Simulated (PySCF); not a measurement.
Field gradients from PBE0/pcSseg-1 densities (PySCF, non-relativistic) at GFN2-xTB geometries, isolated species, one conformer each; χzz is the principal value of largest magnitude, with Q(14N) = 0.02044 b, Q(33S) = −0.0678 b, Q(35Cl) = −0.0817 b. GFN2-xTB bond lengths can be off by several hundredths of an ångström, more for odd bonds, and the gradients follow them. A larger basis could move these couplings by a tenth or more.

Problem. Rank these 14N sites by the size of the quadrupole coupling, smallest first.
A. N4 (C=N nitrogen) in `[N:1]#[C:2][C:3]1=[N:4][C@@H:5]1[C:6]([F:7])([F:8])[F:9]`
B. The aniline-type nitrogen of `CN(C)c1cscc1Cl`
C. The pyridinium-type nitrogen of `Cc1cc[n+](C)cc1S`
D. The three-coordinate ring nitrogen of `C=C(C)c1csc[n+]1C`
E. The nitrile nitrogen of `C=C(Cl)SC[C@H](C)C#N`
F. N10 (ring nitrogen) in `[CH2:1]=[CH:2][c:3]1[cH:4][cH:5][cH:6][c:7]2[n-:8][n:9][n:10][c:11]12`

Solution. C (1.091 MHz), D (1.479 MHz), A (3.281 MHz), F (4.270 MHz), E (4.693 MHz), B (6.136 MHz).

Problem. These 33S couplings (χzz in MHz, η) are listed in rising order: (-28.23, 0.69); (-26.41, 0.17); (-16.71, 0.24); (-15.34, 0.05); (40.99, 0.86); (46.47, 0.63). Assign them to: S5 (sulfur bonded to C and Si) in `[CH:1]#[C:2][Si@@H:3]([Cl:4])[S:5][C:6]([CH3:7])=[S:8]`; the ring sulfur of `C=C(C)c1csc[n+]1C`; the thiol sulfur of `N#C/C(Cl)=C/CCCS`; the thiol sulfur of `Cc1cc[n+](C)cc1S`; the sulfonyl sulfur of `C=CCC(C)(C)S(=O)(=O)Cl`; the sulfonyl sulfur of `C=C[C@H](CC)CS(=O)(=O)Cl`.

Solution. -28.23 MHz, η 0.69: S5 (sulfur bonded to C and Si) in `[CH:1]#[C:2][Si@@H:3]([Cl:4])[S:5][C:6]([CH3:7])=[S:8]`; -26.41 MHz, η 0.17: the ring sulfur of `C=C(C)c1csc[n+]1C`; -16.71 MHz, η 0.24: the sulfonyl sulfur of `C=CCC(C)(C)S(=O)(=O)Cl`; -15.34 MHz, η 0.05: the sulfonyl sulfur of `C=C[C@H](CC)CS(=O)(=O)Cl`; 40.99 MHz, η 0.86: the thiol sulfur of `Cc1cc[n+](C)cc1S`; 46.47 MHz, η 0.63: the thiol sulfur of `N#C/C(Cl)=C/CCCS`.

Problem. Rank these 35Cl sites by the size of the quadrupole coupling, smallest first.
A. The silicon-bound chlorine of `C#C[Si@@H](Cl)SC(C)=S`
B. The vinyl chlorine of `C=C(Cl)C[C@H](C#N)SC`
C. The aryl chlorine of `CN(C)c1cscc1Cl`
D. The chlorine bonded to S of `C=C[C@H](CC)CS(=O)(=O)Cl`

Solution. A (42.04 MHz), D (67.82 MHz), B (72.51 MHz), C (76.72 MHz).

All sites together:

```tsv
nucleus	site	Vzz (au)	η	χzz (MHz)
14N	N4 (C=N nitrogen) in [N:1]#[C:2][C:3]1=[N:4][C@@H:5]1[C:6]([F:7])([F:8])[F:9]	-0.683	0.67	-3.281
14N	the pyridinium-type nitrogen of Cc1cc[n+](C)cc1S	-0.227	0.13	-1.091
14N	the three-coordinate ring nitrogen of C=C(C)c1csc[n+]1C	-0.308	0.23	-1.479
14N	N10 (ring nitrogen) in [CH2:1]=[CH:2][c:3]1[cH:4][cH:5][cH:6][c:7]2[n-:8][n:9][n:10][c:11]12	-0.889	0.48	-4.270
14N	the nitrile nitrogen of C=C(Cl)SC[C@H](C)C#N	-0.977	0.03	-4.693
14N	the aniline-type nitrogen of CN(C)c1cscc1Cl	-1.278	0.06	-6.136
33S	S5 (sulfur bonded to C and Si) in [CH:1]#[C:2][Si@@H:3]([Cl:4])[S:5][C:6]([CH3:7])=[S:8]	1.772	0.69	-28.23
33S	the ring sulfur of C=C(C)c1csc[n+]1C	1.658	0.17	-26.41
33S	the thiol sulfur of N#C/C(Cl)=C/CCCS	-2.917	0.63	46.47
33S	the thiol sulfur of Cc1cc[n+](C)cc1S	-2.573	0.86	40.99
33S	the sulfonyl sulfur of C=CCC(C)(C)S(=O)(=O)Cl	1.049	0.24	-16.71
33S	the sulfonyl sulfur of C=C[C@H](CC)CS(=O)(=O)Cl	0.963	0.05	-15.34
35Cl	the aryl chlorine of CN(C)c1cscc1Cl	3.997	0.06	-76.72
35Cl	the chlorine bonded to S of C=C[C@H](CC)CS(=O)(=O)Cl	3.533	0.06	-67.82
35Cl	the silicon-bound chlorine of C#C[Si@@H](Cl)SC(C)=S	2.190	0.08	-42.04
35Cl	the vinyl chlorine of C=C(Cl)C[C@H](C#N)SC	3.777	0.10	-72.51
```

Cost: 11 timed runs behind this (PBE0/pcSseg-1 NMR shielding; inputs of 10 to 21 atoms) needed 19 to 88 s of wall time each (median 61 s), on one thread of various Arm Neoverse and Intel Xeon processors (where recorded). Some hosts were shared with other jobs.
